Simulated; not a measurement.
Reactions of C₂H₅ClSi, SMILES `C=C[SiH2]Cl`.

Program: an electronic-structure code. Geometries: PBE0-D4/def2-TZVP. ΔE: electronic, gas phase. CCSD(T)/CBS adds triple-zeta CCSD(T) − MP2 to the extrapolated MP2 energy (def2 sets, frozen cores). This one scheme is used for every species, atoms too. Functionals use def2-TZVPP. Open shells (•) are unrestricted, without spin–orbit coupling. For Ge outer-core shells are correlated without core-valence functions, so the limit isn't a true one: a few kJ/mol of doubt a bond, and 10 to 20 or more in all where bonds break to atoms. Scalar relativity is left out up to krypton. One conformer a species, not always the lowest.

| reaction | PBE0-D4 (kJ/mol) |
| --- | --- |
| `C=C[SiH2]Cl` → `C=C` + `[SiH]Cl` | 210 |
| `C=C[SiH2]Cl` + `F[C](F)F`• → `C=C[SiH]Cl`• + `FC(F)F` | -74 |
| `C=C[SiH2]Cl` + `CC(N)=O` → `CC(=O)N[SiH2]Cl` + `C=C` | -52 |
| `C=C[SiH2]Cl` → `Cl[SiH]1CC1` | 24 |
| `C=C[SiH2]Cl` → H• + `C=C[SiH]Cl`• | 378 |
| `C=C[SiH2]Cl` + `CN[SiH2]Cl` → `CN([SiH2]Cl)[SiH2]Cl` + `C=C` | -55 |
| `C=C[SiH2]Cl` + `NCF` → `C=CNCF` + `[SiH3]Cl` | 39 |
| `C=C[SiH2]Cl` + `CC[NH][GeH3]` → `CC[N]([GeH3])[SiH2]Cl` + `C=C` | -67 |
| `C=C[SiH2]Cl` + H–F → `F[SiH2]Cl` + `C=C` | -124 |
| `C=C[SiH2]Cl` → `C=CCl` + `[SiH2]` | 396 |

**Question.** Give the CCSD(T)/CBS values in the same order. (An estimate is asked.)

**Answer.** Computed: 202, -72, -60, 43, 407, -62, 48, -74, -131, 392 kJ/mol.

Largest T1 diagnostic: 0.026, for `C=C[SiH]Cl`•, so its coupled-cluster energy is less sure.

Wall-clock times of runs on species here (2 to 16 atoms): PBE0-D4/def2-TZVPP single point (20 runs), 0.15 to 4.8 s each on 2 to 4 threads, plus one NVIDIA H100 GPU for 3 of the runs; PBE0-D4/def2-TZVP vibrational analysis (17 runs), 0.9 s to 2.8 min each on 2 to 4 threads, plus one NVIDIA H100 GPU for 2 of the runs. They ran on various AMD EPYC, Arm Neoverse and Intel Xeon processors (where recorded). Some hosts and some GPUs were shared with other jobs. The program was a development build.
